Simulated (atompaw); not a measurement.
Kr (Z = 36): PAW (atompaw) pseudisation with LDA (PW92), scalar-relativistic reference atom.

Kr, PAW, made with atompaw 4.2.0.5 (LDA (PW92), scalar-relativistic). Core [Ne], reference 3s2 3p6 3d10 4s2 4p6. Waves: 3s (bound): rc 0.75 bohr; 4s (bound): rc 0.90 bohr; 3p (bound): rc 0.75 bohr; 4p (bound): rc 0.90 bohr; 3d (bound): rc 0.90 bohr; 3d channel at -2.9 Ry: rc 0.90 bohr. Local part: bessel scheme, radius 0.70 bohr. Core correction: smooth core density matched at 0.55 bohr. Augmentation charge: gaussian compensation charge, radius 0.75 bohr; PAW radius 0.90 bohr; waves and projectors: custom polynom gramschmidtortho.

All-electron outer shells of the reference configuration (LDA (PW92), scalar-relativistic, ld1.x):

```csv
shell,level (eV),outermost node (bohr),outermost maximum (bohr)
2s,-1861.85,0.06,0.15
2p,-1647.75,–,0.12
3s,-263.06,0.22,0.47
3p,-194.91,0.20,0.46
3d,-81.70,–,0.41
4s,-23.22,0.64,1.34
4p,-9.39,0.67,1.55
```

Q: Estimate the cutoffs (Ry, on a coarse ladder) from which the occupation-weighted sum of valence levels, in a spherical-Bessel basis at the reference potential, stays within 10 and 1 mRy of its value at 400 Ry.

A: 230 Ry and over 300 Ry.

Q: What does a ghost test show?

A: No extra level below or beside the all-electron valence levels (s, p, d, f tested).

Q: Is the overlap operator S = 1 + Σ q|β⟩⟨β| positive definite (Bessel basis up to 400 Ry)?

A: Yes: its lowest eigenvalue is 0.36 (s channel).

Cost: the atompaw run behind this took 3.8 s on one thread (processor not recorded).
